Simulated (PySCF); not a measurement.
H₄Cl₄In₂N₂, charge +1, doublet, at a GFN2-xTB geometry of the parent state (such geometries of metal compounds can be far from the true shape) (a state made from the parent by changing its charge; the spin is typed, not shown lowest) (all electrons, no relativity); CAMB3LYP/STO-3G in PySCF.

The PySCF input:
```python
from pyscf import gto, scf, dft

mol = gto.Mole()
mol.atom = '''
    In    1.60340059   -0.04362226    0.06404671
    In   -1.60346535    0.04365752   -0.06237956
    N     0.04241190    1.52914429   -0.02013736
    H     0.09114260    2.12183435   -0.84704575
    H     0.02708830    2.14314658    0.79243672
    Cl    2.49145942   -0.02661017    2.15188511
    Cl    2.62877690   -0.11291692   -1.95860021
    N    -0.04323039   -1.52869870    0.04120631
    H    -0.02866424   -2.15584800   -0.76123077
    H    -0.09197042   -2.10782431    0.87771585
    Cl   -2.65077688    0.11334369    1.94915951
    Cl   -2.46879435    0.02582132   -2.15956494
'''
mol.basis = 'sto-3g'
mol.charge = 1
mol.spin = 1
mol.verbose = 4
mol.build()

mf = dft.ROKS(mol)
mf.xc = 'camb3lyp'
mf.kernel()
```

Output, abridged:

```
PySCF version 2.14.0

[INPUT] verbose = 4
[INPUT] num. atoms = 12
[INPUT] num. electrons = 183
[INPUT] charge = 1
[INPUT] spin (= nelec alpha-beta = 2S) = 1
[INPUT] symmetry False subgroup None
[INPUT] Mole.unit = angstrom
[INPUT] Symbol           X                Y                Z      unit          X                Y                Z       unit  Magmom
[INPUT]  1 In     1.603400590000  -0.043622260000   0.064046710000 AA    3.029987983066  -0.082434124335   0.121030741079 Bohr   0.0
[INPUT]  2 In    -1.603465350000   0.043657520000  -0.062379560000 AA   -3.030110361730   0.082500756078  -0.117880284171 Bohr   0.0
[INPUT]  3 N      0.042411900000   1.529144290000  -0.020137360000 AA    0.080146875422   2.889663913042  -0.038054095272 Bohr   0.0
[INPUT]  4 H      0.091142600000   2.121834350000  -0.847045750000 AA    0.172234552281   4.009685803195  -1.600684482477 Bohr   0.0
[INPUT]  5 H      0.027088300000   2.143146580000   0.792436720000 AA    0.051189468180   4.049960080998   1.497488371849 Bohr   0.0
[INPUT]  6 Cl     2.491459420000  -0.026610170000   2.151885110000 AA    4.708175954268  -0.050285933428   4.066473509430 Bohr   0.0
[INPUT]  7 Cl     2.628776900000  -0.112916920000  -1.958600210000 AA    4.967668383583  -0.213382053629  -3.701217984416 Bohr   0.0
[INPUT]  8 N     -0.043230390000  -1.528698700000   0.041206310000 AA   -0.081693597358  -2.888821869979   0.077868640504 Bohr   0.0
[INPUT]  9 H     -0.028664240000  -2.155848000000  -0.761230770000 AA   -0.054167563169  -4.073962286191  -1.438517672892 Bohr   0.0
[INPUT] 10 H     -0.091970420000  -2.107824310000   0.877715850000 AA   -0.173798905361  -3.983210664600   1.658642571690 Bohr   0.0
[INPUT] 11 Cl    -2.650776880000   0.113343690000   1.949159510000 AA   -5.009242320529   0.214188532048   3.683377646991 Bohr   0.0
[INPUT] 12 Cl    -2.468794350000   0.025821320000  -2.159564940000 AA   -4.665345179374   0.048795222975  -4.080986284813 Bohr   0.0

nuclear repulsion = 2338.12236349246
number of shells = 52
number of NR pGTOs = 312
number of NR cGTOs = 104
basis = sto-3g
ecp = {}

******** <class 'pyscf.dft.roks.ROKS'> ********
method = ROKS
initial guess = minao
damping factor = 0
level_shift factor = 0
DIIS = <class 'pyscf.scf.diis.CDIIS'>
diis_start_cycle = 1
diis_space = 8
diis_damp = 0
SCF conv_tol = 1e-09
SCF conv_tol_grad = None
SCF max_cycles = 50
direct_scf = True
direct_scf_tol = 1e-13
num. doubly occ = 91  num. singly occ = 1
XC library pyscf.dft.libxc version 7.1.2
    S. Lehtola, C. Steigemann, M. J. T. Oliveira, and M. A. L. Marques,  SoftwareX 7, 1–5 (2018)
XC functionals = camb3lyp
    T. Yanai, D. P. Tew, and N. C. Handy,  Chem. Phys. Lett. 393, 51 (2004)
radial grids:
    Treutler-Ahlrichs [JCP 102, 346 (1995); DOI:10.1063/1.469408] (M4) radial grids

becke partition: Becke, JCP 88, 2547 (1988); DOI:10.1063/1.454033
pruning grids: <function nwchem_prune>
grids dens level: 3
symmetrized grids: False
atomic radii adjust function: <function treutler_atomic_radii_adjust>
small_rho_cutoff = 0
Set gradient conv threshold to 3.16228e-05
tot grids = 186304
init E= -13270.7372172622
  HOMO = -0.820717946989824  LUMO = -0.55380537205231  gap/eV = 7.26306
cycle= 1 E= -13301.2324434604  delta_E= -30.5  |g|= 0.599  |ddm|= 3.29
  HOMO = -0.362232028245146  LUMO = -0.0207756870349886  gap/eV = 9.29150
cycle= 2 E= -13301.3084033708  delta_E= -0.076  |g|= 0.394  |ddm|= 1.27
  HOMO = -0.428088268838979  LUMO = -0.0749826162715954  gap/eV = 9.60849
cycle= 3 E= -13301.3628287161  delta_E= -0.0544  |g|= 0.18  |ddm|= 0.824
  HOMO = -0.421404608826944  LUMO = -0.0661815466225808  gap/eV = 9.66611
cycle= 4 E= -13301.3757464336  delta_E= -0.0129  |g|= 0.0188  |ddm|= 0.22
  HOMO = -0.418074485592109  LUMO = -0.0637370885029026  gap/eV = 9.64201
cycle= 5 E= -13301.3759520454  delta_E= -0.000206  |g|= 0.00401  |ddm|= 0.0421
  HOMO = -0.416908393308314  LUMO = -0.0638348848608563  gap/eV = 9.60762
cycle= 6 E= -13301.3759658342  delta_E= -1.38e-05  |g|= 0.00335  |ddm|= 0.0227
  HOMO = -0.417016021060335  LUMO = -0.0638666067555674  gap/eV = 9.60969
cycle= 7 E= -13301.3759722134  delta_E= -6.38e-06  |g|= 0.00121  |ddm|= 0.0068
  HOMO = -0.417324647068365  LUMO = -0.0639101579457871  gap/eV = 9.61690
cycle= 8 E= -13301.3759731757  delta_E= -9.62e-07  |g|= 0.000699  |ddm|= 0.00423
  HOMO = -0.417286773369801  LUMO = -0.0639005416811527  gap/eV = 9.61613
cycle= 9 E= -13301.3759734976  delta_E= -3.22e-07  |g|= 0.000338  |ddm|= 0.00173
  HOMO = -0.417282140370203  LUMO = -0.0639000053842197  gap/eV = 9.61602
cycle= 10 E= -13301.3759735933  delta_E= -9.56e-08  |g|= 5.95e-05  |ddm|= 0.00136
  HOMO = -0.417288431744133  LUMO = -0.063902844799202  gap/eV = 9.61611
cycle= 11 E= -13301.3759735962  delta_E= -2.95e-09  |g|= 6.17e-06  |ddm|= 0.000253
  HOMO = -0.417288492740524  LUMO = -0.0639027137394418  gap/eV = 9.61612
cycle= 12 E= -13301.3759735963  delta_E= -6.55e-11  |g|= 3.67e-06  |ddm|= 2.3e-05
  HOMO = -0.417288244017776  LUMO = -0.0639024154767865  gap/eV = 9.61612
Extra cycle  E= -13301.3759735963  delta_E= 3.46e-11  |g|= 3.9e-06  |ddm|= 2.3e-05
converged SCF energy = -13301.3759735963
```
